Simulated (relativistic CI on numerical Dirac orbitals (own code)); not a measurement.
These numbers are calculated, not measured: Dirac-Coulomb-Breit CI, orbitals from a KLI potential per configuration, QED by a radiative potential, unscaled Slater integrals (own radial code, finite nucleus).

Configuration list (outside the closed core [Ar] 3d10): 4s2.4p6.4d6, 4s2.4p6.4d5.4f, 4s2.4p5.4d7, 4s2.4p5.4d6.4f, 4s.4p6.4d7, 4s.4p6.4d6.4f, 4s2.4p6.4d5.5s, 4s2.4p6.4d4.4f.5s, 4s2.4p6.4d5.5d, 4s2.4p6.4d5.6s, 4s.4p6.4d6.5s, 4p6.4d8, 4p5.4d9, 4p5.4d8.4f, 4s2.4p6.4d4.5s2, 4s2.4p6.4d3.4f.5s2, 4s2.4p5.4d4.4f.5s2, 4s.4p6.4d4.4f.5s2. Double excitations out of closed p, d and f shells are left out; levels of such configurations are missing from the list, as are those of other unlisted configurations, and high levels can miss mixing partners.

At this charge energies of transitions that change n are usually good to better than 1 %, and those within a shell (Δn = 0) to a few per cent.

Outline of the computed level scheme of No LXI. Lowest level of each configuration: 4s2.4p6.4d6 3F_4 at 0.000 eV; 4s2.4p6.4d5.4f 3H°_4 at 324.416 eV; 4s2.4p5.4d7 3D°_3 at 368.560 eV.

Some strong electric-dipole decays among the lowest 45 levels: 4s2.4p6.4d5.4f 3G°_5 → 4s2.4p6.4d6 3F_4 (1.5e+11 s⁻¹); 4s2.4p5.4d7 3D°_3 → 4s2.4p6.4d6 3P_2 (1.0e+11 s⁻¹); 4s2.4p6.4d5.4f 3D°_2 → 4s2.4p6.4d6 3P_2 (4.5e+10 s⁻¹); 4s2.4p6.4d5.4f 3F°_4 → 4s2.4p6.4d6 3F_4 (4.1e+10 s⁻¹); 4s2.4p5.4d7 3D°_3 → 4s2.4p6.4d6 3F_4 (2.2e+10 s⁻¹); 4s2.4p6.4d5.4f 3H°_4 → 4s2.4p6.4d6 3F_4 (9.6e+09 s⁻¹).

LS names give the leading component of a level, which can be under half, so a name can repeat, a term be missing and a line seem to break the LS rules.

Run time: the run behind this took 9.6 s on one thread of Arm Neoverse V2. The host was shared, so the time is rough.
